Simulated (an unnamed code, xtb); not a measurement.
Species: sum formula NbOCl (charge 0, triplet). The spin state was set by rule; other spins were not relaxed. SMILES: [O]=[Nb][Cl]

Atoms: Nb1, O2, Cl3. Bonds: Nb1-O2, Nb1-Cl3.

Optimised bond lengths (Å) and angles (degrees) at several levels: GFN-FF with xtb; GFN1-xTB with xtb; HF/def2-TZVP with the unnamed code; r2SCAN/def2-TZVP with the unnamed code; B3LYP-D3(BJ)/def2-TZVP with the unnamed code.

```csv
coordinate,GFN-FF,GFN1-xTB,HF/def2-TZVP,r2SCAN/def2-TZVP,B3LYP-D3(BJ)/def2-TZVP
Nb1-O2,1.733,1.675,1.674,…,1.693
Nb1-Cl3,2.162,2.300,2.402,…,2.327
O2-Nb1-Cl3,179.9,143.3,129.3,…,116.2
```

Fill in the missing entries.


- Nb1-O2, r2SCAN/def2-TZVP: 1.692
- Nb1-Cl3, r2SCAN/def2-TZVP: 2.309
- O2-Nb1-Cl3, r2SCAN/def2-TZVP: 115.0
